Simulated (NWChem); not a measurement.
```json
[
 {"": "A", "SMILES": "[NH]=[Zr]([NH2])[Cl]", "formula": "ZrN2H3Cl", "geometry optimised at": "PBE0/def2-SVP"},
 {"": "B", "SMILES": "CC[O][SnH3]", "formula": "C2H8OSn", "geometry optimised at": "PBE0/def2-SVP"},
 {"": "C", "SMILES": "C[N]=[Zr]([F])[F]", "formula": "CH3F2NZr", "geometry optimised at": "PBE0/def2-SVP"},
 {"": "D", "SMILES": "C[Te]O", "formula": "CH4OTe", "geometry optimised at": "PBE0/def2-SVP"}
]
```

**Question.** Rank by dipole moment, lowest first, as NWChem gives it at PBE/3-21G, non-relativistic. Flexible species stand in one conformer each, which need not be the lowest.

**Answer.** B (1.31 D), D (1.94 D), C (2.68 D), A (4.37 D)
